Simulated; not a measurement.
System: ZnBr (charge +1, singlet). SMILES: [Zn+][Br]
Coordinates optimised at B3LYP-D3(BJ)/def2-TZVP:
```xyz
2

Zn     0.0000     0.0000    -1.1921
Br     0.0000     0.0000     1.0218
```
Charge +1, spin multiplicity 1.

Wanted: vertical ionisation energy to the doublet, in eV. Terms: non-relativistic; each state is the SCF solution reached for its charge and spin; no spin-orbit coupling; 6-31G* and kin with 6d, 5d where marked; open shells spin-unrestricted. Ab initio and DFT rows: single points at B3LYP-D3(BJ) geometries. The spin state of an ion or metal species was assumed, not searched.

```csv
species,coefficient,"E at B3LYP/6-31G*, Eh","E at B3LYP/def2-TZVPD, Eh"
"charge 2, doublet",+1,-4352.08286,-4352.71341
"charge 1, singlet",-1,-4352.69740,-4353.33285
```

 1 Eh = 27.2114 eV.

Work the quantity out at each level.


- B3LYP/6-31G*: the sum of coefficient times E is 0.61454 Eh, or 16.722 eV. Result: 16.72 eV.
- B3LYP/def2-TZVPD: the sum of coefficient times E is 0.61944 Eh, or 16.856 eV. Result: 16.86 eV.
